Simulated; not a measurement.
Ligand exchange: C2H2Br2 + BHBr2 → C2H3Br + BBr3

Species: C2H2Br2 `Br/C=C\Br`, singlet; BHBr2 `BrBBr`, singlet; C2H3Br (vinyl bromide) `C=CBr`, singlet; BBr3 (boron tribromide) `BrB(Br)Br`, singlet. The partners trade Br for H: C–Br and B–H bonds give way to C–H and B–Br.

Shapes, held fixed at every level: PBE0-D4/def2-TZVP. Programs: an electronic-structure code. The zero-point and thermal change to 298 K, harmonic and unscaled (PBE0-D4/def2-TZVP), is +4.3 kJ/mol.

```csv
level,kind,ΔH(298 K) (kJ/mol),less CCSD(T)/def2-TZVPP,core time (sum over the molecules)
SPW92/def2-TZVPP,LDA,-113.6,+1.1,11 s
PBE-D4/def2-TZVPP,GGA,-113.1,+1.6,22 s
r2SCAN-D4/def2-TZVPP,meta-GGA,-117.6,-2.9,47 s
B3LYP-D4/def2-TZVPP,global hybrid,-113.4,+1.3,44 s
MP2/def2-SVP,perturbation theory,-130.2,-15.5,–
CCSD(T)/def2-SVP,coupled cluster or CI,-126.5,-11.8,49 s
CCSD/def2-SVP,coupled cluster or CI,-126.7,-12.0,–
CCSD(T)/def2-TZVPP,coupled cluster or CI,-114.7,0.0,4.1 min
```

The highest level, CCSD(T)/def2-TZVPP, gives ΔH(298 K) = -114.7 kJ/mol; the levels span -130.2 to -113.1. The column of differences is taken from that level and isn't an error. No measured value is set beside it here. Relativity is left out for Br. Outer-core shells of Br are correlated in most correlated rows, in sets that cover them unevenly. Core time is wall time times threads, on shared x86 and Arm servers, and rough.

Cost: 28 timed runs behind this (inputs of 4 to 6 atoms) took 0.5 s to 1.9 min of wall time each (median 3 s), on 2 to 4 threads of various AMD EPYC and Arm Neoverse processors, plus one NVIDIA H100 GPU for one of the runs. The hosts and some GPUs were shared, so the times are rough. The program was a development build.
